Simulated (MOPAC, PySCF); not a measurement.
Sb4O6, neutral singlet in the gas phase. The multiplicity was assumed; other spin states weren't computed. In the def2 sets core potentials replace the inner electrons of Sb.

Cartesian coordinates (Å):
```xyz
10

Sb     1.2815     1.2790     1.2705
Sb     1.2725    -1.2770    -1.2815
Sb    -1.2835     1.2750    -1.2725
Sb    -1.2705    -1.2770     1.2835
O      2.1204     0.0016    -0.0091
O     -0.0017     2.1205    -0.0016
O      0.0091     0.0016     2.1204
O     -2.1204    -0.0017     0.0091
O      0.0016    -2.1205     0.0016
O     -0.0091    -0.0017    -2.1204
```
Charge 0, spin multiplicity 1.

All levels are single points at this geometry (B3LYP-D3(BJ)/def2-SVP); Pople sets use spherical d functions. Orbital energies aren't observables, and empty levels follow the basis.

```tsv
level	HOMO (eV)	LUMO (eV)	gap (eV)	dipole (D)	vertical IE, Delta-SCF (eV)
B3LYP-D3(BJ)/def2-SVP in PySCF	-7.28	-1.67	5.61	0.00	9.02
PBE-D3(BJ)/def2-SVP in PySCF	-6.30	-2.26	4.03	0.00	–
ωB97X-D3(BJ)/def2-SVP in PySCF	-9.72	0.46	10.18	0.00	9.59
B3LYP/6-31G* (LANL2DZ on Sb) in PySCF	-7.34	-1.76	5.57	0.00	9.14
PBE/6-31G* (LANL2DZ on Sb) in PySCF	-6.37	-2.44	3.93	0.00	–
HF/6-31G* (LANL2DZ on Sb) in PySCF	-10.12	1.58	11.71	0.00	9.33
AM1 in MOPAC	-9.43	0.46	9.89	0.00	–
PM3 in MOPAC	-10.08	0.07	10.15	0.00	–
PM6 in MOPAC	-10.21	-0.53	9.68	0.00	–
PM7 in MOPAC	-10.00	0.38	10.38	0.00	–
```
